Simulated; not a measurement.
Species: neutral nitrogen. Configuration: [He] 2s2 2p3. Calculated with a radial shooting solver on a logarithmic mesh with Libxc functionals: scalar-relativistic Kohn-Sham, LDA (Slater exchange, Perdew-Wang correlation), spin-polarised, spherical densities, finite nucleus; open shells are filled with parallel spins first; Fermi nuclear charge, rms radius 2.5582 fm.

Local quantities along the radius. ELF = 1/(1 + alpha^2) is the electron localisation function; alpha = (tau - tau_W)/tau_unif compares the Pauli kinetic energy density with that of the uniform gas (summed over spins); -r V(r) is the screened charge that the Kohn-Sham potential of spin up presents (atomic units). tau is taken from the large components.

r (bohr),ELF,alpha,-r V(r)
0.008213,1.000,0.002264,6.897
0.01069,1.000,0.002366,6.866
0.01404,1.000,0.002516,6.823
0.01843,1.000,0.002732,6.766
0.02399,1.000,0.003037,6.694
0.03149,1.000,0.003509,6.597
0.04134,1.000,0.004250,6.471
0.05382,1.000,0.005434,6.313
0.07065,1.000,0.007594,6.108
0.09199,1.000,0.01166,5.862
0.1207,1.000,0.02085,5.559
0.1585,0.998,0.04473,5.207
0.2064,0.987,0.1159,4.823
0.2709,0.870,0.3874,4.386
0.3527,0.360,1.334,3.926
0.463,0.120,2.711,3.431
0.6077,0.277,1.617,2.933
0.7913,0.714,0.6334,2.433
1.039,0.869,0.3875,1.912
1.363,0.884,0.3615,1.440
1.775,0.837,0.4415,1.072
2.33,0.678,0.6891,0.7860
3.034,0.363,1.324,0.5697
3.983,0.086,3.267,0.3814
5.228,0.009,10.62,0.2243
6.807,0.000,47.80,0.1118

On this mesh the ELF has minima near r = 0.46 bohr, which separate the shells, and maxima near 1.2 (0.89).

Cost: the calculation behind this took 0.09 s of wall time on one thread (processor not recorded).
